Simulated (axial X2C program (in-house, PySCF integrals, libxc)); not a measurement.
## Ω levels of EsO from open-shell CI on f11 s0

Computed with an axial X2C code built on PySCF integrals: two-component X2C with atomic mean-field Coulomb and Gaunt terms, basis Es dyall-v3z, O dyall-av3z (cores contracted in-house). Orbitals come from Hartree–Fock averaged over the configuration Es f11 s0; CI then distributes these electrons over the f, s shells of Es.

R = 1.890 Å (near the minimum of the configuration average).

Active spinors (ω > 0):

```
shell    ω  ε (eV)                    character
    f  5/2   -7.44                    100% Es f
    f  3/2   -7.25                     99% Es f
    f  1/2   -6.94                     96% Es f
    f  7/2   -5.62                    100% Es f
    f  5/2   -5.48                    100% Es f
    f  3/2   -5.23                     97% Es f
    f  1/2   -4.82            92% Es f, 4% Es s
    s  1/2   -0.20  70% Es s, 21% Es p, 4% Es d
```

Lowest levels of this model:

```json
{"Ω": "7/2", "energy (cm⁻¹)": "0", "g∥": "8.36", "μ (D)": "-8.78", "configuration": "100% f11"}
{"Ω": "15/2", "energy (cm⁻¹)": "5", "g∥": "17.86", "μ (D)": "-8.34", "configuration": "99% f11"}
{"Ω": "5/2", "energy (cm⁻¹)": "11", "g∥": "5.94", "μ (D)": "-8.81", "configuration": "100% f11"}
{"Ω": "3/2", "energy (cm⁻¹)": "160", "g∥": "3.54", "μ (D)": "-8.87", "configuration": "100% f11"}
{"Ω": "9/2", "energy (cm⁻¹)": "270", "g∥": "10.78", "μ (D)": "-8.79", "configuration": "100% f11"}
{"Ω": "1/2", "energy (cm⁻¹)": "289", "g∥": "1.17", "μ (D)": "-8.91", "configuration": "100% f11"}
{"Ω": "11/2", "energy (cm⁻¹)": "809", "g∥": "13.15", "μ (D)": "-8.84", "configuration": "100% f11"}
{"Ω": "13/2", "energy (cm⁻¹)": "1107", "g∥": "15.47", "μ (D)": "-8.77", "configuration": "100% f11"}
{"Ω": "9/2", "energy (cm⁻¹)": "9734", "g∥": "10.20", "μ (D)": "-8.95", "configuration": "100% f11"}
{"Ω": "7/2", "energy (cm⁻¹)": "9968", "g∥": "8.04", "μ (D)": "-8.86", "configuration": "100% f11"}
{"Ω": "5/2", "energy (cm⁻¹)": "10048", "g∥": "5.58", "μ (D)": "-8.74", "configuration": "100% f11"}
{"Ω": "3/2", "energy (cm⁻¹)": "10381", "g∥": "3.30", "μ (D)": "-8.70", "configuration": "99% f11"}
{"Ω": "1/2", "energy (cm⁻¹)": "10461", "g∥": "1.13", "μ (D)": "-8.64", "configuration": "99% f11"}
{"Ω": "3/2", "energy (cm⁻¹)": "10504", "g∥": "3.44", "μ (D)": "-8.60", "configuration": "98% f11"}
{"Ω": "13/2", "energy (cm⁻¹)": "10554", "g∥": "14.38", "μ (D)": "-8.38", "configuration": "99% f11"}
{"Ω": "5/2", "energy (cm⁻¹)": "10580", "g∥": "5.59", "μ (D)": "-8.74", "configuration": "99% f11"}
{"Ω": "9/2", "energy (cm⁻¹)": "10644", "g∥": "10.53", "μ (D)": "-8.69", "configuration": "100% f11"}
{"Ω": "1/2", "energy (cm⁻¹)": "10678", "g∥": "1.11", "μ (D)": "-8.61", "configuration": "98% f11"}
{"Ω": "7/2", "energy (cm⁻¹)": "10727", "g∥": "7.56", "μ (D)": "-8.83", "configuration": "100% f11"}
{"Ω": "11/2", "energy (cm⁻¹)": "11080", "g∥": "12.06", "μ (D)": "-8.66", "configuration": "99% f11"}
{"Ω": "11/2", "energy (cm⁻¹)": "11299", "g∥": "11.91", "μ (D)": "-8.55", "configuration": "98% f11"}
{"Ω": "9/2", "energy (cm⁻¹)": "11480", "g∥": "9.29", "μ (D)": "-8.46", "configuration": "98% f11"}
{"Ω": "5/2", "energy (cm⁻¹)": "11590", "g∥": "5.35", "μ (D)": "-8.58", "configuration": "98% f11"}
{"Ω": "7/2", "energy (cm⁻¹)": "11697", "g∥": "7.72", "μ (D)": "-8.49", "configuration": "98% f11"}
{"Ω": "3/2", "energy (cm⁻¹)": "11725", "g∥": "3.10", "μ (D)": "-8.75", "configuration": "99% f11"}
{"Ω": "1/2", "energy (cm⁻¹)": "11870", "g∥": "1.02", "μ (D)": "-8.80", "configuration": "100% f11"}
```

g∥ is the magnitude of 2⟨Lz + ge Sz⟩ for the +Ω component. μ is positive if the O end is positive.

Question: From Ω and g∥ of the lowest level, whose 2⟨Lz + ge Sz⟩ is positive, find ⟨Sz⟩ and ⟨Lz⟩ (ge = 2.0023).

Answer: Ω = ⟨Lz⟩ + ⟨Sz⟩ = 7/2 and ⟨Lz⟩ + ge⟨Sz⟩ = 4.180, so ⟨Sz⟩ = 0.68 and ⟨Lz⟩ = 2.82.

Occupations of the active spinors in the lowest level by ω, shell by shell in order of energy: -7/2: 0.32; -5/2: 0.95 0.67; -3/2: 0.99 0.30; -1/2: 0.97 0.79 0.00; 1/2: 0.92 0.59 0.00; 3/2: 0.98 0.57; 5/2: 1.00 0.95; 7/2: 1.00. The leading determinant has weight 0.41 among 306.

This point took 2.8 s on 1 thread of Intel(R) Xeon(R) 6975P-C (Granite Rapids) (shared host).

Dynamic correlation is missing, so gaps between terms are too wide and other configurations may lie lower; the lowest level listed is that of this model, not necessarily the ground state. At most 4 roots were kept for each Ω > 0 (twice that for Ω = 0) within 2.2 eV of the lowest, so higher up levels can be missing between those listed; levels with Ω > 0 are doubly degenerate and listed once, Ω = 0 levels singly. States that fill the shells left empty in the average are placed too high.
